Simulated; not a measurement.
Computed with an electronic-structure code on PBE0-D4/def2-TZVP structures; ΔE is electronic, products minus reactants. CCSD(T)/CBS adds triple-zeta CCSD(T) − MP2 to the extrapolated MP2 energy (def2 sets, frozen cores). This one scheme is used for every species. DFT in def2-TZVPP. B3LYP here is the variant with VWN-RPA as its local correlation; programs differ in this. Each species was taken in one conformer, which may not be the lowest.

`BOC[SiH](F)F` + `C=CS` → `BSC=C` + `OC[SiH](F)F`  (ligand exchange at a B–O bond)

```tsv
level	ΔE (kcal/mol)
B2PLYP	10.7
B3LYP	11.1
CCSD/def2-TZVPP	11.0
SCS-MP2/def2-QZVPP	10.6
```

Problem. What does CCSD(T)/CBS give? (An estimate is asked.)

Solution. Computed: +9.8 kcal/mol. The listed levels differ from it by 0.9, 1.3, 1.2, 0.8 kcal/mol.

Largest T1 diagnostic among the species: 0.014.

In def2-TZVPP, CCSD(T) changes the Hartree–Fock value by −3.1 kcal/mol (the triples alone add −0.7 kcal/mol) and MP2 changes it by −3.8 kcal/mol.

CCSD(T)/CBS has its own doubt, a few kJ/mol and more with outer-core shells, so smaller differences from it don't rank the levels.

Wall-clock times of runs on species here (7 to 11 atoms): PBE0-D4/def2-TZVPP single point (4 runs), 0.75 to 2.6 s each on 2 to 4 threads; CCSD(T)/def2-QZVPP single point, 5.6 min on 4 threads. They ran on various AMD EPYC, Arm Neoverse and Intel Xeon processors. The hosts were shared, so the times are rough. The program was a development build.
